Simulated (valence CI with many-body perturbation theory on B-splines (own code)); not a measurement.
## Questions on Cn XLVIII

Method: valence CI with perturbative core correlation (CI+MBPT): five valence electrons over a frozen Dirac-Fock core [Kr] 4d10 4f14, radial functions for each j: 11 s, 11 p, 10 d, 8 f, 5 g, 2 h, with the one-electron correlation potential Σ1 (screened to all orders), the two-electron term Σ2, the three-electron term Σ3, Breit, model QED; selected single and double excitations, second order for the rest, scaled by the run's own slope (own B-spline code, finite nucleus).

No measured spectrum was set against this ion. As an estimate, large intervals hold to a few tenths of a per cent, small ones and those within an open d or f shell to about a per cent. The list stops below the first excitations out of the core. The start configuration was taken from a lighter ion of the sequence.

Levels are named by their leading jj configuration (3d3/2^4 stands for four electrons in 3d with j = 3/2), which in mixed levels can hold well under half, so a name can repeat and another be missing.

Rates and lifetimes use the calculated energies. Strong lines usually hold to 10 to 20 %, long lifetimes can be off by a factor of two.

Q: What is the ground level?

A: (5s^2 5p1/2^2 5p3/2) J=3/2, composition 49 % 5s²5p³ ²P° + 27 % 5s²5p³ ²D° + 23 % 5s²5p³ ⁴S°, g = 1.338.

Q: What is the ionisation energy?

A: 1982.1 eV.

Q: Where does the other parity begin?

A: At (5s^2 5p1/2^2 5d3/2) J=3/2, 169.83 eV.

Q: How well does LS coupling describe the low levels?

A: Among the lowest 6 levels the leading LS term, summed over configurations, holds 64 % on average. For single configurations the figures are 64 % in LS and 100 % in jj coupling. Terms mix most in the J = 5/2 level at 220.85 eV, where the leading one holds 36 %.

Q: Among levels below 374.66 eV, which E1 lines absorb most strongly from the ground level?

A: to (5s^2 5p1/2^2 5d5/2) J=5/2 at 5.614 nm, f = 0.595; to (5s^2 5p1/2^2 5d3/2) J=3/2 at 7.300 nm, f = 0.0470.

Timing: the run behind this took 2.4 min of wall time on one thread of Intel Xeon Platinum 8259CL (Skylake/Cascade Lake). The host was shared with other jobs.
